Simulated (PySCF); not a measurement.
## C–C bond dissociation enthalpy (kJ/mol), weakest such bond computed

Level of theory: M06-2X/def2-TZVP single points in PySCF, grid level 3; every species was optimised with GFN2-xTB. Enthalpies at 298.15 K use unscaled GFN2-xTB harmonic frequencies.

| molecule | value | site or products |
| --- | --- | --- |
| 2-methyl-1-pentene, `C=C(C)CCC` (C6H12) | 316 | `[CH2]C(=C)C` + `[CH2]C` |
| `COCCCN` (C4H11NO) | 340 | `[CH2]COC` + `[CH2]N` |
| `CC[C@@H](C)CF` (C5H11F) | 368 | `CC[CH]CF` + CH3• |
| `CCOCOC=O` (C4H8O3) | 370 | CH3• + `[CH2]OCOC=O` |
| `CCC[C@@H](C)F` (C5H11F) | 376 | CH3• + `[CH2]C[C@@H](C)F` |
| `C=COCC(=O)O` (C4H6O3) | 385 | `[CH2]OC=C` + `O=[C]O` |

Gas phase, one low conformer a species, no spin-orbit coupling; the best conformer of a species may have been missed, which can turn small differences round.

Time and hardware: 6 timed runs behind this (inputs of 13 to 18 atoms) took 4.6 to 14 min of wall time each (median 6.3 min), on one thread of various AMD EPYC and Arm Neoverse processors. The hosts were shared, so the times are rough.
